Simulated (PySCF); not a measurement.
Choosing a molecule for a target property.

Each SMILES stands for a single optimised conformer of the isolated species, non-relativistic unless stated; the electronic structure was computed with PySCF and density fitting.

Dipoles, sizes and rotational constants follow the conformer. The torsions of the flexible species, by atom-mapped SMILES:
- `[CH2:1]=[N:2][c:3]1[cH:4][cH:5][cH:6][cH:7][c:8]1[C:9]#[N:10]`: C1–N2–C3–C4 -131°
- `[CH:1]#[C:2]/[C:3]([F:4])=[CH:5]/[CH:6]([F:7])[F:8]`: C3–C5–C6–F7 -122°
- `[CH3:1][N:2]([SiH3:3])[CH2:4][CH2:5][CH2:6][F:7]`: C1–N2–C4–C5 -74°, N2–C4–C5–C6 -175°, C4–C5–C6–F7 -179°
- `[CH2:1]=[CH:2][P:3]([CH3:4])[CH2:5][SiH3:6]`: C1–C2–P3–C4 -33°, C2–P3–C5–Si6 55°
- `[CH3:1][CH2:2][CH2:3][C@@H:4]1[CH2:5][CH2:6][SiH2:7]1`: C1–C2–C3–C4 -178°, C2–C3–C4–C5 -67°
- `[CH3:1][S:2](=[O:3])(=[O:4])[CH2:5][O:6][CH:7]([F:8])[F:9]`: C1–S2–C5–O6 -51°, S2–C5–O6–C7 -64°, C5–O6–C7–F8 -134°

The conformers of `C[C@@H]1CC[Si@H](C)C1` aren't listed.

(1) Wanted: smallest rotational constant between 0.76 GHz and 0.9 GHz (GFN2-xTB) and dipole moment below 2.6 D (PBE0/def2-SVPD), at GFN2-xTB geometries. Which candidate meets both?
A. `C=Nc1ccccc1C#N`
B. `CN([SiH3])CCCF`
C. `C=CP(C)C[SiH3]`
D. `C#C/C(F)=C/C(F)F`
E. `C#Cc1ncc(C)c(F)n1`

(2) Wanted: HOMO–LUMO gap between 6.1 eV and 7 eV (PBE0/def2-SVPD) and electronic spatial extent ⟨r²⟩ about the centre of nuclear charge below 1340 bohr² (PBE0/def2-SVPD), at GFN2-xTB geometries. Which candidate meets both?
A. `[SiH3]CP(C)C=C`
B. `[C@H]1(CC[SiH2]1)CCC`
C. `C=Nc1ccccc1C#N`
D. `C(/F)(=C/C(F)F)C#C`
E. `CN([SiH3])CCCF`
F. `C#Cc1ncc(C)c(F)n1`

(3) Wanted: lowest singlet excitation between 4.2 eV and 4.8 eV (TDDFT PBE0/def2-SVPD) and HOMO energy below -6.6 eV (PBE0/def2-SVPD), at GFN2-xTB geometries. Which candidate meets both?
A. `C(P(C)C[SiH3])=C`
B. `C=NC1=CC=CC=C1C#N`
C. `C[C@@H]1CC[Si@H](C)C1`
D. `C#Cc1ncc(C)c(F)n1`
E. `C(CC)[C@H]1[SiH2]CC1`
F. `C#C/C(F)=C/C(F)F`

(4) Wanted: lowest triplet excitation (Tamm–Dancoff) below 4 eV (TDA PBE0/def2-SVPD) and static isotropic polarisability above 100 au (PBE0/def2-SVPD), at GFN2-xTB geometries. Which candidate meets both?
A. `C[C@@H]1CC[Si@H](C)C1`
B. `C#C/C(F)=C/C(F)F`
C. `CS(=O)(=O)COC(F)F`
D. `CN([SiH3])CCCF`
E. `CCC[C@@H]1CC[SiH2]1`
F. `C=NC1=CC=CC=C1C#N`

Results:

(1) B. Computed values:
| species | smallest rotational constant | dipole moment |
| --- | --- | --- |
| C#Cc1ncc(C)c(F)n1 | 0.729 GHz | 2.43 D |
| CN([SiH3])CCCF | 0.789 GHz | 1.66 D |
| C=Nc1ccccc1C#N | 0.848 GHz | 3.73 D |
| C#C/C(F)=C/C(F)F | 0.949 GHz | 2.77 D |
| C=CP(C)C[SiH3] | 1.346 GHz | 0.64 D |

(2) D. Computed values:
```csv
species,HOMO–LUMO gap,electronic spatial extent ⟨r²⟩ about the centre of nuclear charge
C=Nc1ccccc1C#N,5.27 eV,1311 bohr²
C#Cc1ncc(C)c(F)n1,5.80 eV,1472 bohr²
[SiH3]CP(C)C=C,5.99 eV,1044 bohr²
C(/F)(=C/C(F)F)C#C,6.16 eV,1146 bohr²
CN([SiH3])CCCF,6.81 eV,1452 bohr²
[C@H]1(CC[SiH2]1)CCC,7.63 eV,1374 bohr²
```

(3) D. Computed values:
| species | lowest singlet excitation | HOMO energy |
| --- | --- | --- |
| C=NC1=CC=CC=C1C#N | 4.07 eV | -7.02 eV |
| C#Cc1ncc(C)c(F)n1 | 4.41 eV | -7.63 eV |
| C(P(C)C[SiH3])=C | 5.10 eV | -6.27 eV |
| C#C/C(F)=C/C(F)F | 5.57 eV | -7.97 eV |
| C(CC)[C@H]1[SiH2]CC1 | 6.51 eV | -7.38 eV |
| C[C@@H]1CC[Si@H](C)C1 | 7.41 eV | -7.82 eV |

(4) F. Computed values:
```csv
species,lowest triplet excitation (Tamm–Dancoff),static isotropic polarisability
C=NC1=CC=CC=C1C#N,3.20 eV,105.1 au
C#C/C(F)=C/C(F)F,3.40 eV,64.7 au
CN([SiH3])CCCF,5.32 eV,85.0 au
CCC[C@@H]1CC[SiH2]1,5.79 eV,97.8 au
CS(=O)(=O)COC(F)F,6.89 eV,69.4 au
C[C@@H]1CC[Si@H](C)C1,7.22 eV,96.0 au
```

Time and hardware: 8 timed runs behind this (TDDFT PBE0/def2-SVPD; inputs of 11 to 21 atoms) needed 29 s to 2.3 min of wall time each (median 58 s), on one thread of various AMD EPYC, Arm Neoverse and Intel Xeon processors (where recorded). Some hosts were shared with other jobs.
